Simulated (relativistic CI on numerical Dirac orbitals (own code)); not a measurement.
**Hyperfine structure of Th49+, mass number 229**

Method of calculation: Dirac-Coulomb-Breit CI, KLI orbitals optimised for each configuration, model QED (radiative potential, 1s self-energy scaled to tabulated hydrogen-like ionisation energies), unscaled Slater integrals (own radial code, finite nucleus).

Configurations in the expansion (outside the closed core [Ar] 3d10): 4s²4p⁶4d⁵, 4s²4p⁶4d⁴4f, 4s²4p⁵4d⁶, 4s4p⁶4d⁵4f, 4p⁶4d⁷, 4p⁵4d⁸, 4s²4p⁶4d³5s², 4s²4p⁶4d²4f5s², 4s4p⁶4d³4f5s². Double excitations out of closed p, d and f shells are left out; levels of such configurations are missing from the list, as are those of other unlisted configurations, and high levels can miss mixing partners.

Nuclear spin I = 5/2, μ = 0.46 μN, Q = 3.11 b (tables of Stone and Pyykkö). The electronic factors are computed for point nuclear moments, without core polarisation or the Bohr-Weisskopf and QED corrections.

| Level | E (cm⁻¹) | A (MHz) | B (MHz) |
| --- | --- | --- | --- |
| 4s²4p⁶4d⁵ ²D3/2 | 547471 | 10610 | -165000 |
| 4s²4p⁶4d⁵ ⁴D7/2 | 788619 | 3996 | -4950 |
| 4s²4p⁶4d⁵ ⁴G11/2 | 793385 | 5939 | 1980 |
| 4s²4p⁶4d⁵ ⁴G9/2 | 801242 | 5118 | -12600 |

Levels with J = 0, under 50 % of one LS term, or S terms without an open s electron are left out. Small factors come from cancelling terms and can be off by tens of per cent or more.

At this charge energies of transitions that change n are usually good to better than 1 %, and those within a shell (Δn = 0) to a few per cent.

**Question.** Give the hyperfine levels of 4s²4p⁶4d⁵ ²D3/2 relative to its centre of gravity.

**Answer.** With K = F(F + 1) − I(I + 1) − J(J + 1), E = AK/2 + B[¾K(K + 1) − I(I + 1)J(J + 1)]/[2I(2I − 1)J(2J − 1)]: F = 1: -171200, F = 2: -18000, F = 3: 88050, F = 4: -1430 MHz.

LS names give the leading component of a level, which can be under half, so a name can repeat, a term be missing and a line seem to break the LS rules.

Timing: the calculation behind this took 1 s on one thread of Arm Neoverse V2. The host was shared, so the time is rough.
